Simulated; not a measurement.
Values are calculated unless marked as measured or tabulated.
Exchange energies: the exact (Fock) value of the Kohn-Sham orbitals and density-functional approximations, as 100 (|E| - |E exact|)/|E exact|, negative where the magnitude is too small. Species: Ac61+ [Ar] 3d10; Tl3+ [Xe] 4f14 5d10; Be [He] 2s2. Code: a radial shooting solver on a logarithmic mesh with Libxc functionals. Model: non-relativistic Kohn-Sham, PBE, spin-polarised, spherical densities, point nucleus. Every spin shell is full or empty, so the densities are truly spherical. Functionals are evaluated on that one density, not self-consistently.

functional          Ac61+      Tl3+        Be
exact (hartree)  -271.211  -351.504  -2.65953
LDA                 -5.35     -3.80    -13.15
B88                 -0.24     +0.05     -0.16
revPBE              -0.52     -0.27     +0.32
PW86                -0.57     -0.41     +0.74
WC                  -1.22     -0.64     -3.08
G96                 +0.14     +0.45     -0.18
revTPSS             -1.19     -0.91     +0.31
Tao-Mo              -1.10     -0.85     +0.65
TASK                -1.84     -1.80     -2.06
MVS                 -0.10     +0.08     -0.32

Time and hardware: 3 timed runs behind this took 0.19 to 0.57 s of wall time each, on one thread (processor not recorded).
